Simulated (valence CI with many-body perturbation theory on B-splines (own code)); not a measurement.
## Fm77+ in three bases

Calculated by configuration interaction combined with many-body perturbation theory (CI+MBPT): five valence electrons over a frozen Dirac-Fock core [Ar], radial functions for each j: 7 s, 7 p, 8 d, 6 f, 4 g, 1 h, with the one-electron correlation potential Σ1, the two-electron term Σ2, the three-electron term Σ3, Breit, model QED; selected CI, second order for the rest, scaled by the run's own slope (own B-spline code, finite nucleus).

No measured spectrum was set against this ion. As an estimate, large intervals hold to a few tenths of a per cent, small ones and those within an open d or f shell to about a per cent. Only levels of the ground parity were solved; by the run's estimate the other parity begins above the list, which can be wrong where configurations are misplaced.

The reference run has the lowest level (3d3/2^4 3d5/2) J=5/2 and an ionisation energy of 10156.3 eV. Its largest variational space holds 20000 state functions.

Levels are named by their leading jj configuration (3d3/2^4 stands for four electrons in 3d with j = 3/2), which in mixed levels can hold well under half, so a name can repeat and another be missing. Letters in brackets count levels of one name in rising energy.

Changed runs:
A. basis 6 s, 6 p, 5 d, 5 f, 1 g
B. basis 5 s, 5 p, 4 d, 4 f

Excitation energies of the reference run in cm⁻¹, and shifts in cm⁻¹:

```
                      Level  Reference       A      B
(3d3/2^3 3d5/2^2) J=5/2 [a]    2225210    -284   -635
   (3d3/2^3 3d5/2^2) J=11/2    2340210     +46   +204
(3d3/2^3 3d5/2^2) J=7/2 [a]    2344170     -97   +110
(3d3/2^3 3d5/2^2) J=3/2 [a]    2381470    -132    +36
    (3d3/2^3 3d5/2^2) J=9/2    2425010    -3.9   +614
(3d3/2^3 3d5/2^2) J=5/2 [b]    2483710     +25   +957
(3d3/2^3 3d5/2^2) J=7/2 [b]    2529340     +51   +987
    (3d3/2^3 3d5/2^2) J=1/2    2561340     -12  +1085
(3d3/2^3 3d5/2^2) J=3/2 [b]    2779320    +151  +1603
     Ionisation energy (eV)    10156.3  -0.097  -0.21
```

Time and hardware: 3 timed runs behind this took 14 to 28 s of wall time each, on one thread of Arm Neoverse V2. The hosts were shared with other jobs.
